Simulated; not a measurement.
Species: the mendelevium ion Md0.8+. Configuration: [Rn] 5f13 7s1.2 (fractional occupations, a model configuration). Calculated with a radial shooting solver on a logarithmic mesh with Libxc functionals: Dirac Kohn-Sham, PBEsol, spin-unpolarised, spherical densities, point nucleus; open shells fill j = l - 1/2 first.

Unscreened Slater integrals over Kohn-Sham orbitals (cm^-1). Large and small components are both included.

| integral | value |
|---|---|
| F0(7s1/2,7s1/2) | 56685 |
| F0(7s1/2,5f7/2) | 71986 |
| G3(7s1/2,5f7/2) | 3974.5 |
| F0(7s1/2,5f5/2) | 72220 |
| G3(7s1/2,5f5/2) | 3603.7 |
| F0(7s1/2,6p3/2) | 69371 |
| G1(7s1/2,6p3/2) | 9334.6 |
| F0(5f7/2,5f7/2) | 181520 |
| F2(5f7/2,5f7/2) | 88246 |
| F4(5f7/2,5f7/2) | 57179 |
| F6(5f7/2,5f7/2) | 41852 |
| F0(5f7/2,5f5/2) | 185050 |
| F2(5f7/2,5f5/2) | 90177 |
| F4(5f7/2,5f5/2) | 58508 |
| G2(5f7/2,5f5/2) | 90011 |
| G4(5f7/2,5f5/2) | 58422 |
| G6(5f7/2,5f5/2) | 42795 |
| F0(5f7/2,6p3/2) | 136290 |
| F2(5f7/2,6p3/2) | 56709 |
| G2(5f7/2,6p3/2) | 35625 |
| G4(5f7/2,6p3/2) | 26167 |
| F0(5f5/2,5f5/2) | 188760 |
| F2(5f5/2,5f5/2) | 92309 |
| F4(5f5/2,5f5/2) | 59995 |
| F0(5f5/2,6p3/2) | 137710 |
| F2(5f5/2,6p3/2) | 56082 |
| G2(5f5/2,6p3/2) | 33706 |
| G4(5f5/2,6p3/2) | 24998 |
| F0(6p3/2,6p3/2) | 118530 |
| F2(6p3/2,6p3/2) | 64301 |

Time and hardware: the run behind this took 0.33 s on one thread (processor not recorded).
